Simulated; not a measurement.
System: C7H13, net charge 0, doublet state. It need not be the lowest isomer of its formula. 
Structure (B3LYP-D3(BJ)/def2-TZVP minimum search):
```xyz
20

C     -1.5051    -1.1618    -0.6071
C     -1.0539     0.2955    -0.3975
C     -2.2610     1.2425    -0.4654
C     -0.3119     0.4587     0.8869
C      1.1739     0.6137     0.9312
C      1.8862    -0.6484     0.5094
C      2.6118    -0.7782    -0.5941
H     -0.6505    -1.8384    -0.6117
H     -2.0351    -1.2702    -1.5569
H     -2.1813    -1.4722     0.1934
H     -0.3726     0.5493    -1.2172
H     -2.9634     1.0267     0.3439
H     -1.9519     2.2845    -0.3711
H     -2.7947     1.1268    -1.4116
H     -0.8603     0.3183     1.8127
H      1.4881     1.4259     0.2641
H      1.4890     0.8857     1.9426
H      1.7454    -1.5064     1.1610
H      2.7652     0.0551    -1.2709
H      3.0816    -1.7168    -0.8591
```
Charge 0, spin multiplicity 2.

Total electronic energies in hartree. Cores are frozen in the correlated levels unless marked. Open shells are spin-unrestricted. Spin-orbit coupling is left out. Non-relativistic. Basis-set limits of correlation are two-point, X^-3; Hartree-Fock from the larger set. [CCSD(T)-MP2]/basis is that difference in the basis named.

```tsv
level	program	energy (Eh)
BLYP-D3(BJ)/def2-TZVPD	unnamed code + dftd3	?
r2SCAN-D4/def2-TZVPD	unnamed code + dftd4	-274.42104
r2SCANh-D4/def2-TZVPD	unnamed code + dftd4	-274.41242
B2GP-PLYP-D4/def2-TZVPD	unnamed code + dftd4	?
B2PLYP-D3(BJ)/def2-TZVPD	unnamed code + dftd3	?
RPA@PBE/cc-pVTZ	unnamed code	-274.59369
CCSD/STO-3G	unnamed code	-269.81107
CCSD(T)/6-31G*	unnamed code	-273.57984
RI-MP2/CBS(cc-pVTZ,cc-pVQZ)+[CCSD(T)-MP2]/cc-pVTZ	unnamed code	-274.1156
```

### Question
What belongs in the gaps?

### Answer

- BLYP-D3(BJ)/def2-TZVPD, energy (Eh): -274.46227
- B2GP-PLYP-D4/def2-TZVPD, energy (Eh): -274.26374
- B2PLYP-D3(BJ)/def2-TZVPD, energy (Eh): -274.32628
